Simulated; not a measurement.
All-electron atom: Sc in [Ar] 3d1 4s2. Method: Dirac Kohn-Sham, PBE, spin-unpolarised, spherical densities, finite nucleus; open shells are shared between the two j in proportion to 2j + 1; Fermi nuclear charge, rms radius 3.5459 fm; computed with a radial shooting solver on a logarithmic mesh with Libxc functionals.

Radial electron density D(r) = 4 pi r^2 rho(r):

```
   r/bohr * D(r) (the largest magnitude, 26.3, reaches the edge; | marks zero)
 0.006203 |    *
 0.007107 |     *
 0.008142 |       *
 0.009329 |         *
  0.01069 |           *
  0.01224 |              *
  0.01403 |                 *
  0.01607 |                     *
  0.01841 |                         *
  0.02093 |                             *
  0.02398 |                                  *
  0.02747 |                                       *
  0.03147 |                                           *
  0.03606 |                                               *
  0.04131 |                                                 *
  0.04733 |                                                   *
  0.05422 |                                                   *
  0.06212 |                                                 *
  0.07117 |                                              *
  0.08154 |                                           *
  0.09342 |                                        *
    0.107 |                                      *
   0.1226 |                                     *
   0.1405 |                                        *
   0.1609 |                                            *
   0.1844 |                                                 *
   0.2113 |                                                     *
    0.242 |                                                      *
   0.2773 |                                                    *
   0.3177 |                                             *
    0.364 |                                     *
    0.417 |                           *
   0.4777 |                   *
   0.5473 |               *
   0.6271 |              *
   0.7184 |               *
   0.8231 |                 *
    0.943 |                  *
     1.08 |                 *
    1.238 |              *
    1.418 |          *
    1.612 |      *
    1.847 |    *
    2.116 |  *
    2.424 | *
    2.777 | *
    3.181 | *
    3.645 |*
    4.176 |*
    4.784 |*
    5.481 *
     6.28 *
    7.195 *
    8.243 *
    9.443 *
    10.82 *
     12.4 *
```

D(r) has 3 maxima, at r = 0.0505, 0.240, 0.935 bohr, and minima at 0.116, 0.612 bohr, inside which lie 2.15, 10.39 electrons.

The run behind this took 0.08 s (wall time) on one thread (processor not recorded).
